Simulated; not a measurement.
The astatine ion At2+, configuration [Hg] 6p3.

Method: Dirac Kohn-Sham, BLYP, spin-unpolarised, spherical densities, point nucleus; open shells fill j = l - 1/2 first; computed with a radial shooting solver on a logarithmic mesh with Libxc functionals.

Energy parts (Ry):
total: -45855.6885
kinetic: 54167.5621
electron-nucleus: -116595.3091
Hartree: 17404.6799
exchange-correlation: -832.6215

Orbitals (lengths in bohr, moments of r in powers of bohr):
1s1/2: occ. 2; eigenvalue (Ry) -7040.077; <1/r> 107.4; small-component weight 1.06e-01
2s1/2: occ. 2; eigenvalue (Ry) -1276.141; <1/r> 26.72; small-component weight 2.47e-02
2p1/2: occ. 2; eigenvalue (Ry) -1227.072; <1/r> 26.64; small-component weight 2.48e-02
2p3/2: occ. 4; eigenvalue (Ry) -1035.867; <1/r> 20.80; small-component weight 2.15e-02
3s1/2: occ. 2; eigenvalue (Ry) -312.2942; <1/r> 9.780; small-component weight 8.35e-03
3p1/2: occ. 2; eigenvalue (Ry) -290.1201; <1/r> 9.683; small-component weight 8.30e-03
3p3/2: occ. 4; eigenvalue (Ry) -247.0164; <1/r> 8.149; small-component weight 7.36e-03
3d3/2: occ. 4; eigenvalue (Ry) -211.0124; <1/r> 8.051; small-component weight 7.25e-03
3d5/2: occ. 6; eigenvalue (Ry) -201.9516; <1/r> 7.719; small-component weight 7.00e-03
4s1/2: occ. 2; eigenvalue (Ry) -74.53956; <1/r> 4.167; small-component weight 2.92e-03
4p1/2: occ. 2; eigenvalue (Ry) -64.82064; <1/r> 4.055; small-component weight 2.83e-03
4p3/2: occ. 4; eigenvalue (Ry) -54.05376; <1/r> 3.525; small-component weight 2.46e-03
4d3/2: occ. 4; eigenvalue (Ry) -38.33005; <1/r> 3.334; small-component weight 2.26e-03
4d5/2: occ. 6; eigenvalue (Ry) -36.32338; <1/r> 3.218; small-component weight 2.17e-03
4f5/2: occ. 6; eigenvalue (Ry) -15.83133; <1/r> 2.905; small-component weight 1.81e-03
4f7/2: occ. 8; eigenvalue (Ry) -15.35394; <1/r> 2.861; small-component weight 1.78e-03
5s1/2: occ. 2; eigenvalue (Ry) -14.98655; <1/r> 1.772; small-component weight 8.38e-04
5p1/2: occ. 2; eigenvalue (Ry) -11.51494; <1/r> 1.653; small-component weight 7.48e-04
5p3/2: occ. 4; eigenvalue (Ry) -9.31676; <1/r> 1.459; small-component weight 6.31e-04
5d3/2: occ. 4; eigenvalue (Ry) -4.39015; <1/r> 1.199; small-component weight 4.43e-04
5d5/2: occ. 6; eigenvalue (Ry) -4.10100; <1/r> 1.155; small-component weight 4.17e-04
6s1/2: occ. 2; eigenvalue (Ry) -2.67779; <1/r> 0.6861; small-component weight 1.62e-04
6p1/2: occ. 2; eigenvalue (Ry) -1.85561; <1/r> 0.5844; small-component weight 1.18e-04
6p3/2: occ. 1; eigenvalue (Ry) -1.58350; <1/r> 0.5162; small-component weight 9.47e-05

The highest occupied level is 6p3/2 at -21.545 eV. Summed over all electrons, <r^2> = 53.63 bohr^2, which gives a Langevin (diamagnetic) susceptibility term of -42.5 x 10^-6 cm^3/mol. The density falls to 0.001 e/bohr^3 at r = 3.99 bohr. For comparison, the ionisation energy in NIST's Atomic Spectra Database is 26.58 eV (semi-empirical). In exact Kohn-Sham theory the highest level is minus the ionisation energy, but local and semilocal functionals leave it too shallow, through self-interaction and a potential that decays too fast; potentials with the right tail come closer.

Beside tabulated values, note that spin-unpolarised runs miss the spin-polarisation part of the exchange energy of open shells.

Time and hardware: the run behind this took 0.19 s of wall time on one thread (processor not recorded).
